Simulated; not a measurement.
The numbers below are computed, except where a source is named.
Species: U III. Configuration: [Hg] 5f4 6p5 6f1 (not the ground configuration).

Code: a radial shooting solver on a logarithmic mesh with Libxc functionals. Model: Dirac Kohn-Sham, PBE, spin-unpolarised, spherical densities, finite nucleus; open shells are shared between the two j in proportion to 2j + 1; Fermi nuclear charge, rms radius 5.8571 fm.

Energy parts (hartree):
part                       energy
total                 -28063.0157
kinetic                34313.1707
electron-nucleus      -72317.7575
Hartree                10419.5521
exchange-correlation    -477.9810

Orbitals (lengths in bohr, moments of r in powers of bohr; r(max) is where P^2 peaks; r(90%) holds 90 % of the orbital's charge):
orbital,occ.,eigenvalue (hartree),r(max),r(90%),<r^2>,<r^4>
1s1/2,2,-4250.500,0.008131,0.0253,0.0002621,1.964e-07
2s1/2,2,-794.3734,0.04858,0.0895,0.003861,0.00002664
2p1/2,2,-766.8464,0.03464,0.0775,0.002657,0.00001520
2p3/2,4,-626.2148,0.04357,0.0910,0.003822,0.00002871
3s1/2,2,-200.9454,0.1371,0.217,0.02497,0.0009472
3p1/2,2,-188.2403,0.1268,0.209,0.02241,0.0008020
3p3/2,4,-155.8399,0.1446,0.235,0.02853,0.001275
3d3/2,4,-135.4075,0.1112,0.210,0.02141,0.0008070
3d5/2,6,-128.8309,0.1159,0.217,0.02304,0.0009216
4s1/2,2,-51.61627,0.3051,0.459,0.1158,0.01924
4p1/2,2,-45.85474,0.3009,0.462,0.1155,0.01957
4p3/2,4,-37.40939,0.3354,0.513,0.1430,0.02983
4d3/2,4,-28.14951,0.3232,0.521,0.1425,0.03136
4d5/2,6,-26.59552,0.3331,0.536,0.1513,0.03524
4f5/2,6,-14.42815,0.2835,0.546,0.1453,0.03777
4f7/2,8,-14.02342,0.2878,0.554,0.1496,0.03998
5s1/2,2,-11.89713,0.6347,0.944,0.4996,0.3504
5p1/2,2,-9.65756,0.6530,0.990,0.5432,0.4218
5p3/2,4,-7.66569,0.7249,1.10,0.6741,0.6505
5d3/2,4,-4.37499,0.7847,1.27,0.8608,1.123
5d5/2,6,-4.08077,0.8084,1.31,0.9181,1.281
5f5/2,1.71429,-0.73535,1.061,2.32,2.522,13.25
5f7/2,2.28571,-0.70478,1.083,2.38,2.662,14.86
6s1/2,2,-2.36054,1.357,2.10,2.435,8.456
6p1/2,1.66667,-1.71493,1.481,2.36,3.030,13.42
6p3/2,3.33333,-1.38627,1.671,2.67,3.884,22.08
6f5/2,0.428571,-0.22566,5.557,8.68,40.69,2400
6f7/2,0.571429,-0.22427,5.607,8.74,41.32,2468

The highest occupied level is 6f7/2 at -6.103 eV. The electron density at the nucleus is 6.135e+06 e/bohr^3.

The calculation behind this took 0.3 s of wall time on one thread of Arm Neoverse N1. The host was shared with other jobs.
